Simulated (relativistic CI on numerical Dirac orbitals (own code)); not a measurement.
**Forbidden transitions in Bh98+**

These numbers are calculated, not measured: Dirac-Coulomb-Breit CI, separate exchange-only KLI orbitals for each configuration, model QED (radiative potential, 1s self-energy scaled to tabulated hydrogen-like ionisation energies), unscaled Slater integrals (own radial code, finite nucleus).

Configurations in the expansion (outside the closed core 1s2): 2s2.2p5, 2s.2p6, 2s2.2p4.3s, 2s2.2p4.3p, 2s2.2p4.3d, 2p6.3s, 2p6.3p, 2s.2p5.3s, 2p6.3d, 2s.2p5.3p, 2s2.2p4.4s, 2s2.2p4.4p, 2s.2p5.3d, 2s2.2p4.4d, 2s2.2p3.3s2, 2s2.2p4.4f. Levels of other configurations are missing.

```
λ vac (nm)                    Lower                    Upper  Type   A (s⁻¹)  E lower (eV)  E upper (eV)
   0.04190      2s2.2p5 2P°_3/2 [1]  2s.2p5.3d 2D°_3/2 [111]    E2  7.07e+13           0.0       29589.3
   0.04192      2s2.2p5 2P°_3/2 [1]  2s.2p5.3d 2P°_1/2 [110]    E2  1.07e+14           0.0       29577.3
   0.04192      2s2.2p5 2P°_3/2 [1]  2s.2p5.3d 2F°_5/2 [109]    E2  4.92e+13           0.0       29575.6
   0.04212      2s2.2p5 2P°_3/2 [1]  2s.2p5.3d 4D°_5/2 [108]    E2  5.14e+13           0.0       29436.9
   0.04214      2s2.2p5 2P°_3/2 [1]  2s.2p5.3d 2F°_7/2 [106]    E2  1.02e+14           0.0       29421.4
   0.04339      2s2.2p5 2P°_3/2 [1]  2s2.2p4.3p 2P°_1/2 [82]    E2  7.41e+12           0.0       28574.1
   0.04354      2s2.2p5 2P°_3/2 [1]  2s2.2p4.3p 2D°_5/2 [81]    E2  9.20e+12           0.0       28474.9
   0.04355      2s2.2p5 2P°_3/2 [1]  2s2.2p4.3p 4S°_3/2 [80]    M1  2.39e+12           0.0       28470.5
   0.04358      2s2.2p5 2P°_3/2 [1]  2s2.2p4.3p 2F°_7/2 [79]    E2  1.22e+13           0.0       28451.0
   0.04358      2s2.2p5 2P°_3/2 [1]  2s2.2p4.3p 2D°_3/2 [78]    E2  1.17e+13           0.0       28449.0
   0.04358      2s2.2p5 2P°_3/2 [1]  2s2.2p4.3p 2P°_1/2 [77]    E2  5.37e+12           0.0       28447.2
   0.04359      2s2.2p5 2P°_3/2 [1]  2s2.2p4.3p 4D°_5/2 [76]    E2  2.95e+12           0.0       28442.3
   0.04542      2s2.2p5 2P°_3/2 [1]  2s2.2p4.4f 2D°_5/2 [73]    E2  6.40e+13           0.0       27299.3
   0.04542      2s2.2p5 2P°_3/2 [1]  2s2.2p4.4f 2D°_3/2 [72]    E2  4.27e+13           0.0       27298.7
   0.04542      2s2.2p5 2P°_3/2 [1]  2s2.2p4.4f 2F°_7/2 [71]    E2  5.99e+13           0.0       27298.2
   0.04609      2s2.2p5 2P°_3/2 [1]  2s2.2p4.4p 2P°_3/2 [51]    E2  5.51e+12           0.0       26898.3
   0.06011      2s2.2p5 2P°_1/2 [2]   2s2.2p4.3d 2F_5/2 [93]    M2  2.47e+12        8551.4       29178.1
   0.06032      2s2.2p5 2P°_3/2 [1]   2s2.2p4.3d 2F_7/2 [21]    M2  2.53e+12           0.0       20555.1
   0.06220      2s2.2p5 2P°_3/2 [1]  2s2.2p4.3p 2P°_3/2 [13]    E2  1.60e+13           0.0       19932.0
   0.06223      2s2.2p5 2P°_1/2 [2]  2s2.2p4.3p 2D°_5/2 [81]    E2  9.66e+12        8551.4       28474.9
   0.06224      2s2.2p5 2P°_1/2 [2]  2s2.2p4.3p 4S°_3/2 [80]    E2  8.93e+12        8551.4       28470.5
   0.06247      2s2.2p5 2P°_3/2 [1]  2s2.2p4.3p 2P°_1/2 [12]    E2  4.81e+12           0.0       19847.2
   0.06248      2s2.2p5 2P°_3/2 [1]  2s2.2p4.3p 2D°_5/2 [11]    E2  4.99e+12           0.0       19845.2
   0.06248      2s2.2p5 2P°_3/2 [1]  2s2.2p4.3p 4D°_7/2 [10]    E2  4.89e+12           0.0       19843.7
   0.07071      2s2.2p5 2P°_1/2 [2]  2s2.2p4.3p 2P°_3/2 [39]    E2  4.76e+12        8551.4       26086.4
   0.07084      2s2.2p5 2P°_3/2 [1]   2s2.2p4.3p 2P°_1/2 [9]    E2  1.07e+13           0.0       17502.1
   0.07113      2s2.2p5 2P°_1/2 [2]  2s2.2p4.3p 2F°_5/2 [38]    E2  8.34e+12        8551.4       25982.7
   0.07115      2s2.2p5 2P°_1/2 [2]  2s2.2p4.3p 4D°_3/2 [37]    M1  1.09e+12        8551.4       25976.1
   0.07115      2s2.2p5 2P°_1/2 [2]  2s2.2p4.3p 4D°_3/2 [37]    E2  3.62e+12        8551.4       25976.1
   0.07128      2s2.2p5 2P°_3/2 [1]   2s2.2p4.3p 4P°_3/2 [8]    M1  2.85e+12           0.0       17393.8
   0.07128      2s2.2p5 2P°_3/2 [1]   2s2.2p4.3p 4P°_3/2 [8]    E2  4.17e+12           0.0       17393.8
   0.07129      2s2.2p5 2P°_3/2 [1]   2s2.2p4.3p 2D°_5/2 [7]    E2  1.45e+13           0.0       17391.4
   0.14263   2s2.2p4.3p 4P°_3/2 [8]  2s2.2p4.3p 2P°_3/2 [39]    M1  2.58e+12       17393.8       26086.4
   0.14378   2s2.2p4.3d 2F_7/2 [21]   2s2.2p4.3d 2F_5/2 [93]    M1  3.18e+12       20555.1       29178.1
   0.14390   2s2.2p4.3d 4F_9/2 [20]   2s2.2p4.3d 2G_9/2 [91]    M1  2.01e+12       20553.9       29169.6
   0.14401   2s2.2p4.3d 2F_7/2 [15]   2s2.2p4.3d 2G_7/2 [84]    M1  2.11e+12       20073.6       28682.8
   0.14404  2s2.2p4.3p 4D°_7/2 [10]  2s2.2p4.3p 2F°_7/2 [79]    M1  2.11e+12       19843.7       28451.0
   0.14410  2s2.2p4.3p 2D°_5/2 [11]  2s2.2p4.3p 2D°_3/2 [78]    M1  3.32e+12       19845.2       28449.0
   0.14419  2s2.2p4.3p 4D°_7/2 [10]  2s2.2p4.3p 4D°_5/2 [76]    M1  2.69e+12       19843.7       28442.3
   0.14423    2s2.2p4.3s 4P_5/2 [4]   2s2.2p4.3s 4P_3/2 [26]    M1  3.23e+12       17142.6       25738.9
   0.14431   2s2.2p4.3p 2D°_5/2 [7]  2s2.2p4.3p 2F°_5/2 [38]    M1  2.29e+12       17391.4       25982.7
   0.14442   2s2.2p4.3p 2D°_5/2 [7]  2s2.2p4.3p 4D°_3/2 [37]    M1  3.50e+12       17391.4       25976.1
   0.14452   2s2.2p4.3p 4P°_3/2 [8]  2s2.2p4.3p 4P°_1/2 [36]    M1  4.08e+12       17393.8       25972.8
   0.14499      2s2.2p5 2P°_3/2 [1]      2s2.2p5 2P°_1/2 [2]    M1  4.87e+12           0.0        8551.4
   0.14521  2s2.2p4.3p 2P°_3/2 [13]  2s2.2p4.3p 4S°_3/2 [80]    M1  2.91e+12       19932.0       28470.5
```

Terms are leading LS components. Brackets give the number of a level in order of energy, since labels repeat. The list gives strong lines, with weight on those to low levels, among the lowest 150 of 205 levels, so that lines to higher ones, which can be the strongest, are missing. Levels whose partners in the same complex of configurations lie outside the list can be far off, and so can their lines. Rates are taken at the computed energies, electric ones in the length gauge.

At this charge energies of transitions that change n are usually good to better than 1 %, and those within a shell (Δn = 0) to a few per cent.

LS names give the leading component of a level, which can be under half, so a name can repeat, a term be missing and a line seem to break the LS rules.

Timing: the calculation behind this took 0.6 s of wall time on one thread (processor not recorded).
